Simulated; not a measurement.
Results of a calculation; reference values are marked as such.
The platinum ion Pt2+, configuration [Xe] 4f14 5d8.

Level of theory: scalar-relativistic Kohn-Sham, AM05, spin-polarised, spherical densities, finite nucleus; open shells are filled with parallel spins first (spin-orbit coupling, left out, can overturn this in heavy ions); Fermi nuclear charge, rms radius 5.427 fm (a radial shooting solver on a logarithmic mesh with Libxc functionals).

Energy parts (hartree):
| part | energy |
|---|---|
| total | -18398.7766 |
| kinetic | 20504.7437 |
| electron-nucleus | -45662.6241 |
| Hartree | 7102.8204 |
| exchange-correlation | -343.7167 |

Orbitals (lengths in bohr, moments of r in powers of bohr; r(90%) holds 90 % of the orbital's charge):
| orbital | occ. | eigenvalue (hartree) | r(90%) | <1/r> | <r^2> | <r^4> |
|---|---|---|---|---|---|---|
| 1s up | 1 | -2879.603 | 0.0313 | 93.85 | 0.0004067 | 4.529e-07 |
| 1s down | 1 | -2879.603 | 0.0313 | 93.85 | 0.0004067 | 4.529e-07 |
| 2s up | 1 | -506.5996 | 0.112 | 22.00 | 0.006209 | 0.00006672 |
| 2s down | 1 | -506.5947 | 0.112 | 22.00 | 0.006209 | 0.00006672 |
| 2p up | 3 | -439.4186 | 0.106 | 19.66 | 0.005205 | 0.00005370 |
| 2p down | 3 | -439.4145 | 0.106 | 19.66 | 0.005205 | 0.00005370 |
| 3s up | 1 | -119.5733 | 0.275 | 8.154 | 0.04010 | 0.002421 |
| 3s down | 1 | -119.5709 | 0.275 | 8.154 | 0.04010 | 0.002421 |
| 3p up | 3 | -100.0007 | 0.282 | 7.461 | 0.04110 | 0.002646 |
| 3p down | 3 | -99.99815 | 0.282 | 7.461 | 0.04110 | 0.002646 |
| 3d up | 5 | -78.71438 | 0.264 | 7.030 | 0.03403 | 0.002034 |
| 3d down | 5 | -78.71059 | 0.264 | 7.030 | 0.03403 | 0.002034 |
| 4s up | 1 | -26.27466 | 0.596 | 3.492 | 0.1947 | 0.05482 |
| 4s down | 1 | -26.26979 | 0.596 | 3.491 | 0.1947 | 0.05481 |
| 4p up | 3 | -19.85133 | 0.642 | 3.157 | 0.2223 | 0.07325 |
| 4p down | 3 | -19.84656 | 0.642 | 3.157 | 0.2222 | 0.07321 |
| 4d up | 5 | -12.04023 | 0.700 | 2.826 | 0.2537 | 0.1026 |
| 4d down | 5 | -12.03457 | 0.699 | 2.826 | 0.2536 | 0.1024 |
| 5s up | 1 | -4.52736 | 1.36 | 1.419 | 1.017 | 1.507 |
| 5s down | 1 | -4.49300 | 1.36 | 1.423 | 1.013 | 1.494 |
| 4f up | 7 | -3.35535 | 0.834 | 2.389 | 0.3252 | 0.2224 |
| 4f down | 7 | -3.34694 | 0.832 | 2.392 | 0.3237 | 0.2196 |
| 5p up | 3 | -2.84411 | 1.60 | 1.203 | 1.370 | 2.842 |
| 5p down | 3 | -2.80200 | 1.60 | 1.207 | 1.364 | 2.820 |
| 5d up | 5 | -0.97342 | 2.38 | 0.8411 | 2.806 | 13.81 |
| 5d down | 3 | -0.92573 | 2.40 | 0.8388 | 2.851 | 14.51 |

The highest occupied level is 5d down at -25.190 eV. The density falls to 0.001 e/bohr^3 at r = 3.55 bohr. Spin moment in Bohr magnetons: 2.

Run time: the calculation behind this needed 0.37 s on one thread (processor not recorded).
